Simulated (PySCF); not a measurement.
Bk⁸⁹⁺: ionisation energy

Bk⁸⁹⁺ [He] 2s2 2p4 (3P) → Bk⁹⁰⁺ [He] 2s2 2p3 (4S), as a difference of total energies. Computed with PySCF 2.14 in an uncontracted even-tempered set (18 s from 78 bohr⁻², ratio 2.2; 13 p from 100 bohr⁻², ratio 2.2; 5 d from 390 bohr⁻², ratio 2.4; 5 f from 580 bohr⁻², ratio 2.4; 4 g from 870 bohr⁻², ratio 2.4), with the spin-free X2C one-electron Hamiltonian (Gaussian nucleus). Correlated levels: nothing frozen; virtual orbitals above 40 to 60 times the deepest correlated orbital energy dropped. The calculations carry no spin-orbit coupling.

| method | ionisation energy (eV) |
| --- | --- |
| UHF | 30770.9 |
| LDA | 30757.3 |
| PBE | 30775.3 |
| PBE0 | 30774.6 |
| r2SCAN | 30780.0 |
| r2SCANh | 30779.3 |
| PBEsol | 30766.0 |
| MP2 (all electrons) | 30772.9 |
| SCS-MP2 (all electrons) | 30773.0 |

Spin-orbit coupling is strong in these open shells (close to jj coupling). The scalar numbers leave it out and a first-order estimate fails, so it can dominate the gap to the real levels.

For this ion Breit and QED terms and the two-electron picture change, all absent here, outweigh the differences among the correlated methods.

For comparison: 29300 ± 300 eV (theoretical estimate listed by NIST; NIST Atomic Spectra Database, ionization energies).
